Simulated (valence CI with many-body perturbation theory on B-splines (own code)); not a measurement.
Results of a calculation; reference values are marked as such.
# Rn LXXIII: what each term of the Hamiltonian does

Method: relativistic CI+MBPT: four valence electrons over a frozen Dirac-Fock core [Ne], a basis of 11 s, 11 p, 9 d, 7 f, 5 g, 2 h, 1 i functions for each j, with the one-electron correlation potential Σ1 (screened to all orders), the two-electron term Σ2, the three-electron term Σ3, Breit, model QED; selected single and double excitations, second order for the rest (own B-spline code, finite nucleus).

No measured spectrum was set against this ion. As an estimate, large intervals hold to a few tenths of a per cent, small ones and those within an open d or f shell to about a per cent.

Each rung adds one term. CI alone is the Dirac-Coulomb CI over the frozen core; QED comes last and gives the full result, which names the levels. Energies are above (3s^2 3p1/2^2) J=0 on the same rung, in Ry.

Levels are named by their leading jj configuration (3d3/2^4 stands for four electrons in 3d with j = 3/2), which in mixed levels can hold well under half, so a name can repeat and another be missing. Letters in brackets count levels of one name in rising energy.

```tsv
Level	CI alone	Σ1	Σ2	Σ3	Breit	QED	Full
(3s^2 3p1/2 3p3/2) J=1	54.34	+0.022	+0.015	+0.001	-0.642	+0.040	53.78
(3s^2 3p1/2 3p3/2) J=2	55.20	+0.022	+0.013	0.000	-0.703	+0.040	54.57
(3s 3p1/2^2 3p3/2) J=2	70.45	-0.002	+0.008	+0.005	-0.175	-0.526	69.76
(3s 3p1/2^2 3p3/2) J=1	72.71	-0.002	-0.009	+0.002	-0.254	-0.433	72.01
(3s^2 3p1/2 3d3/2) J=2	74.23	0.000	-0.005	-0.005	-0.776	-0.097	73.35
(3s^2 3p1/2 3d3/2) J=1	78.42	0.000	-0.060	-0.013	-0.584	-0.198	77.56
(3s^2 3p1/2 3d5/2) J=2	88.19	+0.017	-0.028	-0.010	-0.984	-0.069	87.11
(3s^2 3p1/2 3d5/2) J=3	88.44	+0.017	-0.019	-0.011	-1.089	-0.063	87.28
(3s 3p1/2^2 3d3/2) J=1	90.62	-0.024	-0.018	-0.003	-0.173	-0.668	89.73
(3s 3p1/2^2 3d3/2) J=2	91.35	-0.024	-0.020	-0.005	-0.220	-0.668	90.41
(3s 3p1/2^2 3d5/2) J=3	104.29	-0.007	-0.034	-0.008	-0.527	-0.638	103.08
(3s 3p1/2^2 3d5/2) J=2	105.52	-0.007	-0.036	-0.012	-0.486	-0.640	104.34
(3s^2 3p3/2^2) J=2	110.17	+0.043	+0.028	0.000	-1.292	+0.074	109.02
(3s^2 3p3/2^2) J=0	111.90	+0.043	+0.024	-0.002	-1.223	+0.073	110.82
(3s 3p1/2 3p3/2^2) J=2 [a]	123.77	+0.019	+0.034	+0.006	-0.793	-0.478	122.56
(3s 3p1/2 3p3/2^2) J=3	125.63	+0.020	+0.023	+0.004	-0.909	-0.475	124.29
(3s 3p1/2 3p3/2^2) J=0	126.34	+0.020	+0.029	+0.004	-0.801	-0.420	125.18
(3s 3p1/2 3p3/2^2) J=2 [b]	127.73	+0.020	+0.006	+0.002	-1.003	-0.347	126.41
(3s 3p1/2 3p3/2^2) J=1 [a]	127.83	+0.020	+0.007	+0.002	-0.898	-0.398	126.57
(3s 3p1/2 3p3/2^2) J=1 [b]	128.93	+0.020	-0.016	+0.001	-0.770	-0.493	127.67
(3s^2 3p3/2 3d3/2) J=3	131.94	+0.021	-0.016	-0.010	-1.418	-0.073	130.45
(3s^2 3p3/2 3d3/2) J=1	132.54	+0.021	-0.035	-0.009	-1.222	-0.161	131.13
(3s^2 3p3/2 3d3/2) J=2	132.62	+0.021	-0.045	-0.009	-1.178	-0.225	131.18
(3s^2 3p3/2 3d3/2) J=0	132.55	+0.021	-0.028	-0.010	-1.198	-0.136	131.20
(3s^2 3p3/2 3d5/2) J=4	141.98	+0.039	+0.014	-0.005	-1.699	-0.027	140.30
(3s 3p1/2 3p3/2 3d3/2) J=2 [a]	142.39	-0.002	+0.019	+0.004	-0.753	-0.687	140.98
(3s^2 3p3/2 3d5/2) J=2	142.89	+0.038	-0.004	-0.007	-1.637	-0.033	141.24
(3s 3p1/2 3p3/2 3d3/2) J=0 [a]	142.84	-0.002	+0.024	+0.001	-0.746	-0.640	141.47
(3s 3p1/2 3p3/2 3d3/2) J=1 [a]	143.12	-0.002	+0.017	0.000	-0.820	-0.628	141.68
(3s 3p1/2 3p3/2 3d3/2) J=3 [a]	143.75	-0.002	+0.015	0.000	-0.935	-0.626	142.20
(3s^2 3p3/2 3d5/2) J=3	144.76	+0.038	-0.026	-0.015	-1.662	-0.036	143.06
```

The middle columns are the shifts that each term adds.

Q: How does the ionisation energy move along the ladder, and which term matters most?

A: CI alone 9627.2, + Σ1 9628.5, + Σ2 9628.7, + Σ3 9628.4, + Breit 9610.5, + QED 9609.6 eV. The largest step is Breit, -18.0 eV. NIST lists 9610 ± 70 eV (theoretical).

The calculation behind this needed 3.4 min on one thread of Arm Neoverse V1. The host was shared, so the time is rough.
